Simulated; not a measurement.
```yaml
crystal:
  periodic: [false, false, false]
  atoms:
    - {symbol: N, position_ang: [-0.939878, 1.624679, 0.522795]}
    - {symbol: C, position_ang: [-0.204353, 0.778209, -0.241418]}
    - {symbol: B, position_ang: [1.073463, 0.141904, 0.116474]}
    - {symbol: Al, position_ang: [0.155720, -1.710499, -0.275930]}
    - {symbol: H, position_ang: [-0.644143, 1.814124, 1.464269]}
    - {symbol: H, position_ang: [-1.909514, 1.788322, 0.321444]}
    - {symbol: H, position_ang: [-0.644485, 0.631537, -1.228694]}
    - {symbol: H, position_ang: [1.604190, -0.498132, -0.814937]}
    - {symbol: H, position_ang: [1.684432, 0.268888, 1.135336]}
    - {symbol: H, position_ang: [0.551665, -2.947486, 0.640274]}
    - {symbol: H, position_ang: [-0.661697, -1.948447, -1.619113]}
basis:
  gaussian: {orbitals: aug-cc-pVTZ, final_grid: {core_spheres: 5, valence_spheres: 4, degree: 11}}
magnetization: {spin_polarized: true, initial_magnetization: 2}
hamiltonian: {xc: {name: revPBE0}}
```

```sh
$ dft run in.yaml --threads 2 --pin off --events-out ev --progress --plain --max-ram 4352MiB
```

Shortened log:

```
Functional definition: revPBE0
1440 factors; their error is unknown
mean field evaluation 1: about -9898.1049 eV, gradient 4.6e1 eV
mean field evaluation 2: about -9877.6654 eV, gradient 7.2e1 eV
mean field evaluation 4: about -9908.9419 eV, gradient 4.3e0 eV
mean field evaluation 8: about -9909.0605 eV, gradient 3.4e-1 eV
mean field evaluation 16: about -9909.1084 eV, gradient 1.1e-2 eV
mean field evaluation 32: about -9909.1084 eV, gradient 1.6e-5 eV
mean field -9909.10844556 eV, -364.1530187394 hartree, gradient 1.6e-5 eV, S^2 2.008713; 3 other end points of the search recorded, 0 dependent functions left out
reference -9909.10854294 eV, -364.1530223180 hartree; 20, 18 occupied and 329, 331 virtual orbitals, 1440 factors
Total energy: -9909.10854294 eV, -364.1530223180 hartree
```

Hardware: 2 threads of an Arm Neoverse V1 on a shared host. Wall time 29 s, peak host memory 1.4 GiB.
